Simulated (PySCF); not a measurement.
Structure problem from calculated spectra and properties.

Formula: C8H10.

* UV, strongest line: among the 6 lowest singlet transitions: S4 at 6.82 eV (182 nm, f = 0.107) [TDDFT PBE0/def2-SVPD]
* 13C NMR: chemical shifts (computed TMS as zero) by class: 87.0 (1 C), 74.8 (1 C), 74.2 (1 C), 71.5 (1 C), 35.0 (1 C), 31.5 (1 C), 24.6 (1 C), 15.8 (1 C) ppm [GIAO PBE0/pcSseg-1]
* Triplet: lowest triplet excitation (Tamm–Dancoff): 3.82 eV [TDA PBE0/def2-SVPD]
* Rotational structure: rotational constants A, B, C: 3.499, 1.005, 0.813 GHz [GFN2-xTB]
* UV, first state: lowest singlet excitation: 4.77 eV (260 nm, f = 0.000) [TDDFT PBE0/def2-SVPD]
* Dipole: 1.34 D [PBE0/def2-SVPD]
* 1H NMR: chemical shifts (computed TMS as zero) by class: 2.27 (1 H), 1.44 (1 H), 1.37 (1 H), 1.31 (3 H), 1.22 (3 H), 1.21 (1 H) ppm [GIAO PBE0/pcSseg-1]
* Polarisability: 101.4 au [PBE0/def2-SVPD]

Gas-phase values; electronic properties from PySCF, density fitting. Levels stand in brackets. NMR shifts are as computed; neighbouring signals can stand in another order in a measured spectrum. One conformer (not necessarily the lowest) at the GFN2-xTB geometry, without solvent, vibrations or thermal averaging. NMR values are class means; diastereotopic atoms form classes of their own.

Question: Give a SMILES that accounts for the data.

Answer: Numbering: `[CH:1]#[C:2][C:3]#[C:4][C@H:5]([CH3:6])[CH2:7][CH3:8]`. Its formula, C8H10, gives 4 degrees of unsaturation: 0 rings and 4 π bonds in the structure found. 8 carbons fall into 8 classes; from least to most shielded: alkyne carbon [C4] (87.0 ppm), alkyne carbon [C3] (74.8 ppm), alkyne carbon [C2] (74.2 ppm), terminal alkyne carbon [C1] (71.5 ppm), chain CH2 carbon [C7] (35.0 ppm), propargylic carbon [C5] (31.5 ppm), methyl carbon [C6] (24.6 ppm), methyl carbon [C8] (15.8 ppm). Hydrogen classes from least to most shielded: 1 H on a propargylic carbon, C5 (2.27 ppm), 1 H on a chain CH2 carbon, C7 (1.44 ppm), 1 H on a chain CH2 carbon, C7 (1.37 ppm), 3 H on a methyl carbon, C6 (1.31 ppm), 3 H on a methyl carbon, C8 (1.22 ppm, a mean of values up to 0.8 ppm apart in this geometry), 1 H on a terminal alkyne carbon, C1 (1.21 ppm). The optimised geometry has point group C1 and is an asymmetric top. Structure: `C#CC#C[C@H](C)CC`. Computed isomers that give other values at the same levels: `C=CC#CC1CCC1` (13C chemical shifts (computed TMS as zero) by class: 133.1 (1 C), 125.8 (1 C), 106.8 (1 C), 88.9 (1 C), 30.6 (2 C), 25.1 (1 C), 17.9 (1 C) ppm); `C[C@]12C=C[C@H](C=C1)C2` (smallest rotational constant: 2.035 GHz; this holds for the one conformer computed); `C1=CC1=CC1CCC1` (13C chemical shifts (computed TMS as zero) by class: 142.4 (1 C), 142.0 (1 C), 114.6 (1 C), 91.8 (1 C), 39.2 (1 C), 31.2 (2 C), 17.0 (1 C) ppm). The assignments are read from this structure; whether some other isomer fits the data as well wasn't checked. The mirror image fits equally.

The values belong to the conformer `[CH:1]#[C:2][C:3]#[C:4][C@H:5]([CH3:6])[CH2:7][CH3:8]`: C4–C5–C7–C8 -64°.

Time and hardware: 5 timed runs behind this (inputs of 18 atoms) took 28 s to 2.8 min of wall time each (median 44 s), on one thread of various Arm Neoverse and Intel Xeon processors (where recorded). Among them: TDDFT PBE0/def2-SVPD, 43 s; PBE0/pcSseg-1 NMR shielding (3 runs), 28 s to 2.8 min each. This isn't a like-for-like benchmark. Some hosts were shared with other jobs.
